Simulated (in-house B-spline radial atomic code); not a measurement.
The outermost shell (largest non-relativistic mean radius) with and without relativity; Dirac values are averaged over j. Computed with an all-electron radial atomic-structure program (B-spline basis): non-relativistic Hartree-Fock and Dirac-Hartree-Fock, averages of the configuration (point nuclei without relativity, finite nuclei with it).

For ions that NIST doesn't list, the configuration is carried over from the isoelectronic series.

| ion | configuration | outermost shell | radius non-relativistic (bohr) | radius Dirac (bohr) | radius change (%) | level non-relativistic (eV) | level Dirac (eV) | spin-orbit splitting (eV) |
| --- | --- | --- | --- | --- | --- | --- | --- | --- |
| He+ | 1s1 | 1s | 0.75 | 0.74995 | -0.0071 | -54.423 | -54.426 | - |
| S+ | [Ne] 3s2 3p3 | 3p | 1.9033 | 1.9028 | -0.029851 | -21.984 | -21.971 | 0.10086 |
| Ni+ | [Ar] 3d9 | 3d | 1.0329 | 1.0384 | 0.53507 | -20.933 | -20.752 | 0.28089 |
| Dy+ | [Xe] 4f10 6s1 | 6s | 4.1806 | 3.9403 | -5.7462 | -10.177 | -10.807 | - |
| Hf+ | [Xe] 4f14 5d1 6s2 | 6s | 3.5096 | 3.263 | -7.027 | -12.526 | -13.573 | - |
| Pb+ | [Xe] 4f14 5d10 6s2 6p1 | 6p | 3.1439 | 3.0383 | -3.3584 | -13.209 | -13.402 | 1.758 |
| Rn+ | [Xe] 4f14 5d10 6s2 6p5 | 6p | 2.4235 | 2.3442 | -3.2744 | -19.903 | -20.354 | 4.4458 |
| Ac+ | [Rn] 7s2 | ? | ? | ? | ? | ? | ? | ? |
| Cf+ | [Rn] 5f10 7s1 | ? | ? | ? | ? | ? | ? | ? |
| No+ | [Rn] 5f14 7s1 | ? | ? | ? | ? | ? | ? | ? |
| Og+ | [Rn] 5f14 6d10 7s2 7p5 | 7p | 2.695 | 2.5169 | -6.6109 | -18.202 | -20.041 | 12.17 |

Question: Fill in the row of Ac+.

Answer: outermost shell: 7s; radius non-relativistic (bohr): 4.521; radius Dirac (bohr): 4.1095; radius change (%): -9.1009; level non-relativistic (eV): -9.679; level Dirac (eV): -10.698.

Question: Fill in the row of Cf+.

Answer: outermost shell: 7s; radius non-relativistic (bohr): 4.4677; radius Dirac (bohr): 3.7971; radius change (%): -15.01; level non-relativistic (eV): -9.553; level Dirac (eV): -11.321.

Question: Fill in the row of No+.

Answer: outermost shell: 7s; radius non-relativistic (bohr): 4.3361; radius Dirac (bohr): 3.6073; radius change (%): -16.807; level non-relativistic (eV): -9.836; level Dirac (eV): -11.919.

Timing: 22 timed runs behind this took 0.02 to 2.5 s of wall time each (median 0.21 s), on one thread (processor not recorded).
